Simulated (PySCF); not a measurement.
Constitutional and geometric isomers with formula C3H4O. Gas-phase values, no solvent. One relaxed conformer stands for each flexible species; it need not be the lowest. Strings in code marks are SMILES.

B3LYP has the VWN-RPA correlation part, as in Gaussian. 

A: `CC1=CO1`
B: `CC#CO`
C: `C#COC`

Put the candidates in order of dipole moment, lowest first, for PySCF 2.14.0 with B3LYP-D3(BJ)/def2-TZVP.

B (1.53 D), C (2.02 D), A (2.69 D)
